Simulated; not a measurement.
Ideal-gas functions of `F[SiH2]N[SiH2]` radical at 600 K and 1 bar, from a frequency run at PBE0-D4/def2-TZVP.

Molar mass 94.22 g/mol, point group C1 (symmetry number 1), electronic degeneracy 2, moments of inertia 41.281, 242.826, 257.604 u Å². Harmonic wavenumbers (cm⁻¹, unscaled): 59, 118, 195, 302, 445, 599, 637, 751, 769, 825, 868, 898, 936, 950, 968, 1202, 2161, 2208, 2251, 2271, 3595.

Use S(trans) = R[1.5 ln M + 2.5 ln T − 1.1517]; rotational temperatures θ = 24.2544 K / I; S(rot) = R[ln(√π/σ · √(T³/θAθBθC)) + 1.5]; for each mode x = 1.438777 ν̃/T, S = R[x/(eˣ − 1) − ln(1 − e⁻ˣ)] and H = RT x/(eˣ − 1); 1 cm⁻¹ = 0.0119627 kJ/mol; R = 8.31446 J/(mol·K).

Problem. By hand: the entropy, in J/(mol·K).

Solution. Translation 180.1. Rotation: θ = 0.5875, 0.0999, 0.0942 K, giving 118.6. Vibration, mode by mode: 24.58, 18.84, 14.71, 11.18, 8.16, 5.98, 5.56, 4.46, 4.31, 3.88, 3.57, 3.38, 3.14, 3.06, 2.96, 1.90, 0.29, 0.26, 0.24, 0.23, 0.01, in all 120.7. Electronic 5.8. Sum 425.2 J/(mol·K).

Problem. By hand: H − E and G − E in kJ/mol, counted from the electronic energy.

Solution. Zero-point energy ½ × 23008 × 0.0119627 = 137.6; thermal vibration 36.7; translation, rotation and pV give 4 RT = 20.0. H − E = 194.3 kJ/mol, and G − E = 194.3 − 600 × 425.2/1000 = -60.8 kJ/mol.

Vibration gives 28 % of the entropy, 43.4 J/(mol·K) of it from the modes under 150 cm⁻¹: soft modes count most, and the harmonic formula is weakest for them. The sum counts one conformer and one mirror image; others add a mixing term.

Wall-clock times of runs on this molecule (9 atoms): PBE0-D4/def2-TZVP relaxation, 39 s; PBE0-D4/def2-TZVP vibrational analysis, 1.8 min. They ran on 4 threads of Arm Neoverse V1. The hosts were shared, and the program was a development build.
